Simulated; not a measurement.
Question: Species: the hassium ion Hs4+. Configuration: [Rn] 5f14 6d3 7d1 (not the ground configuration). All-electron calculation, Dirac Kohn-Sham, HCTH/407, spin-unpolarised, spherical densities, finite nucleus; open shells are shared between the two j in proportion to 2j + 1; Fermi nuclear charge, rms radius 5.97 fm (estimated from 0.836 A^(1/3) + 0.57 fm). Program: a radial shooting solver on a logarithmic mesh with Libxc functionals. Some entries of the table are withheld. Estimate them.

orbital  occ.  eigenvalue (eV)  <r> (bohr)
1s1/2       2        -173480.1     0.01053
2s1/2       2        -34683.82     0.04320
2p1/2       2        -33742.49         (1)
2p3/2       4        -24913.58         (2)
3s1/2       2        -9231.476      0.1139
3p1/2       2        -8775.188      0.1056
3p3/2       4        -6657.744      0.1282
3d3/2       4        -5939.810      0.1094
3d5/2       6        -5560.847      0.1157
4s1/2       2        -2612.710      0.2446
4p1/2       2        -2392.225         (3)
4p3/2       4        -1797.289         (4)
4d3/2       4        -1451.949      0.2739
4d5/2       6        -1352.018      0.2853
4f5/2       6        -897.0842      0.2651
4f7/2       8        -868.1051      0.2704
5s1/2       2        -685.3794      0.4878
5p1/2       2        -588.9629      0.4974
5p3/2       4        -423.6595      0.5817
5d3/2       4        -282.7486      0.6213
5d5/2       6        -258.8370      0.6477
6s1/2       2        -154.1002       1.021
6p1/2       2        -121.2857       1.098
5f5/2       6         -95.8737      0.7853
5f7/2       8         -91.2997      0.8046
6p3/2       4         -89.3699       1.319
6d3/2     1.2              (5)       1.654
6d5/2     1.8              (6)       1.734
7d3/2     0.4              (7)         (8)
7d5/2     0.6              (9)        (10)

Answer: 
(1) 2p1/2 <r> (bohr): 0.03387
(2) 2p3/2 <r> (bohr): 0.04654
(3) 4p1/2 <r> (bohr): 0.2403
(4) 4p3/2 <r> (bohr): 0.2821
(5) 6d3/2 eigenvalue (eV): -51.2187
(6) 6d5/2 eigenvalue (eV): -48.2798
(7) 7d3/2 eigenvalue (eV): -21.6716
(8) 7d3/2 <r> (bohr): 3.821
(9) 7d5/2 eigenvalue (eV): -21.0591
(10) 7d5/2 <r> (bohr): 3.935

The calculation behind this took 0.22 s of wall time on one thread (processor not recorded).
